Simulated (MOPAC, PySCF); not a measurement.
C6H8 with the pieces (SMILES) C=C/C=C/C=C, neutral singlet in the gas phase. 

Z-matrix (Å, degrees):
```
C
C 1 1.3541
H 2 1.0971 1 118.93
H 1 1.0971 2 118.93 3 -179.97
C 1 1.4504 4 116.77 2 -180.00
C 5 1.3450 1 124.42 4 0.01
H 6 1.0925 5 121.77 1 -179.97
H 6 1.0947 7 117.02 5 -179.89
H 5 1.0968 6 119.32 7 0.09
C 2 1.4504 3 116.77 1 180.00
C 10 1.3450 2 124.43 3 0.01
H 11 1.0925 10 121.77 2 179.90
H 11 1.0947 12 117.02 10 179.84
H 10 1.0968 11 119.32 12 -0.08
```
Charge 0, multiplicity 1.

All levels are single points at this geometry (B3LYP-D3(BJ)/def2-SVP); Pople sets use spherical d functions. Orbital energies aren't observables, and empty levels follow the basis.

| level | HOMO (eV) | LUMO (eV) | gap (eV) | dipole (D) | vertical IE, Delta-SCF (eV) |
|---|---|---|---|---|---|
| CAM-B3LYP-D3(BJ)/def2-SVP in PySCF | -7.28 | -0.25 | 7.04 | 0.00 | 8.01 |
| PBE-D3(BJ)/def2-SVP in PySCF | -5.28 | -2.21 | 3.07 | 0.00 | 7.93 |
| PBE0-D3(BJ)/def2-SVP in PySCF | -6.18 | -1.38 | 4.81 | 0.00 | 7.97 |
| B3LYP/3-21G in PySCF | -5.75 | -1.21 | 4.54 | 0.00 | – |
| B3LYP/6-311+G** in PySCF | -6.07 | -1.69 | 4.37 | 0.00 | – |
| B3LYP/6-31G* in PySCF | -5.69 | -1.22 | 4.47 | 0.00 | 7.71 |
| BP86/6-31G* in PySCF | -5.11 | -2.02 | 3.08 | 0.00 | – |
| PBE/6-31G* in PySCF | -5.01 | -1.93 | 3.08 | 0.00 | 7.70 |
| SVWN5/6-31G* in PySCF | -5.18 | -2.12 | 3.06 | 0.00 | 7.93 |
| HF/3-21G in PySCF | -7.88 | 2.50 | 10.38 | 0.00 | – |
| HF/6-31G* in PySCF | -7.80 | 2.60 | 10.40 | 0.00 | – |
| AM1 in MOPAC | -8.71 | -0.15 | 8.56 | 0.00 | – |
| PM6 in MOPAC | -8.93 | -0.31 | 8.62 | 0.00 | – |
